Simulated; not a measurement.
Results of a calculation; reference values are marked as such.
All-electron atom: the rubidium ion Rb4+ in [Ar] 3d10 4s2 4p2 5p1 (not the ground configuration).

Level of theory: Dirac Kohn-Sham, PBE, spin-unpolarised, spherical densities, finite nucleus; open shells are shared between the two j in proportion to 2j + 1; Fermi nuclear charge, rms radius 4.2036 fm (a radial shooting solver on a logarithmic mesh with Libxc functionals).

Energy parts (eV):
| part | energy |
|---|---|
| total | -80966.071 |
| kinetic | 83277.856 |
| electron-nucleus | -193556.813 |
| Hartree | 32003.484 |
| exchange-correlation | -2690.598 |

Orbitals (lengths in bohr, moments of r in powers of bohr):
orbital	occ.	eigenvalue (eV)	<r^2>	<r^4>
1s1/2	2	-15090.75	0.002187	0.00001234
2s1/2	2	-2068.945	0.03722	0.002397
2p1/2	2	-1882.418	0.02845	0.001631
2p3/2	4	-1821.606	0.02986	0.001780
3s1/2	2	-358.5714	0.2984	0.1400
3p1/2	2	-291.6741	0.3046	0.1548
3p3/2	4	-282.5075	0.3169	0.1672
3d3/2	4	-165.4081	0.3293	0.2216
3d5/2	6	-163.8428	0.3338	0.2274
4s1/2	2	-84.5656	2.016	6.008
4p1/2	0.666667	-66.9399	2.434	8.971
4p3/2	1.33333	-65.6770	2.510	9.526
4d3/2	0	-39.6970	4.137	27.28
4d5/2	0	-39.5451	4.170	27.70
5s1/2	0	-33.0652	9.442	123.3
5p1/2	0.333333	-27.7467	11.64	187.9
5p3/2	0.666667	-27.4293	11.89	195.7
4f5/2	0	-20.3116	10.40	171.5
4f7/2	0	-20.3091	10.40	171.6
6p1/2	0	-14.8701	35.04	1650
6p3/2	0	-14.7323	35.63	1705

The highest occupied level is 5p3/2 at -27.429 eV. The configuration is held as typed, so some empty levels lie below it. The electron density at the nucleus is 5.497e+04 e/bohr^3. The density falls to 0.001 e/bohr^3 at r = 4.23 bohr.

Run time: the run behind this took 0.14 s (wall time) on one thread (processor not recorded).
